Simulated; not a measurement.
Compare A (`BC(F)C[SiH3]`) with its isomer B (`BC(C)(F)[SiH3]`).

Isolated molecules relaxed with PBE0-D4/def2-TZVP; ΔE leaves out vibrations. CCSD(T)/CBS adds triple-zeta CCSD(T) − MP2 to the extrapolated MP2 energy (def2 sets, frozen cores). DFT in def2-TZVPP. Each species was taken in one conformer, which may not be the lowest.

A:

```xyz
13

B     1.143    1.040    1.427
C     0.013    1.029    0.379
F     0.349    1.568   -0.864
C    -0.094   -0.505    0.266
Si   -0.788   -1.036   -1.412
H     2.278    1.118    1.065
H     0.869    0.827    2.570
H    -0.959    1.443    0.656
H     0.884   -1.000    0.381
H    -0.744   -0.891    1.055
H    -2.035   -0.279   -1.692
H    -1.110   -2.486   -1.328
H     0.194   -0.829   -2.501
```

B:

Z-matrix (Å, degrees):
```
Si
B 1 2.501
C 1 1.985 2 37.1
H 1 1.487 2 80.3 3 152.6
H 1 1.482 2 106.9 3 -99.7
H 1 1.482 2 133.4 3 44.6
H 2 1.199 1 95.1 3 120.8
H 2 1.193 1 113.7 3 -112.1
C 3 1.512 1 107.7 2 -126.3
F 3 1.396 1 105.7 2 117.3
H 9 1.091 3 110.6 1 65.6
H 9 1.093 3 109.0 1 -175.4
H 9 1.093 3 112.2 1 -56.1
```

(1) Which is lower in electronic energy at CCSD(T)/CBS, and by how much? (Best estimate.)

(2) Give E(B) − E(A) in kcal/mol with HF/def2-TZVPP, r2SCAN-D4, CCSD(T)/def2-SVP, B2PLYP, MP2/def2-TZVPP, PBE-D4, ωB97M-V. (Best estimate.)

(3) Does the order hold for the free energy at 298.15 K (harmonic terms from PBE0-D4)? (An estimate is asked.)

Largest T1 diagnostic: 0.013.

## Answers

(1) Computed: A, by 0.5 kcal/mol.

(2) Computed: HF/def2-TZVPP 4.5, r2SCAN-D4 -1.1, CCSD(T)/def2-SVP 1.5, B2PLYP 0.7, MP2/def2-TZVPP 1.1, PBE-D4 -2.3, ωB97M-V -0.1. The order is the other way round with r2SCAN-D4, PBE-D4, ωB97M-V.

(3) The calculation gave: Yes: G(B) − G(A) = +0.6 kcal/mol, for one conformer each. Modes under 60 cm⁻¹, often nearly free rotors, make the harmonic entropy too high.

From r2SCAN to r2SCAN0 (25 % exact exchange), in def2-TZVPP and without D4, E(B) − E(A) moves by +1.0 kcal/mol. Leaving LDA and LC-ωPBE aside and taking each functional with its dispersion term where it has one, the values, not all of them listed here, spread over 3.6 kcal/mol, from PBE-D4 to BHLYP-D4. LDA lies −1.2 kcal/mol from PBE without D4.

Wall-clock times of runs on species here (13 atoms): PBE-D4/def2-TZVPP single point (2 runs), 1.1 to 4.8 s each; BHLYP-D4/def2-TZVPP single point (2 runs), 1.2 to 6 s each; r2SCAN-D4/def2-TZVPP single point (2 runs), 1.8 to 10 s each; B97M-V/def2-TZVPP single point (2 runs), 3.1 to 19 s each; PBE0-D4/def2-TZVP relaxation (2 runs), 17 to 96 s each; CCSD(T)/def2-TZVPP single point (2 runs), 59 s to 6.1 min each. They ran on 4 threads of AMD EPYC 9R45 (where recorded). Some hosts were shared, and the program was a development build.
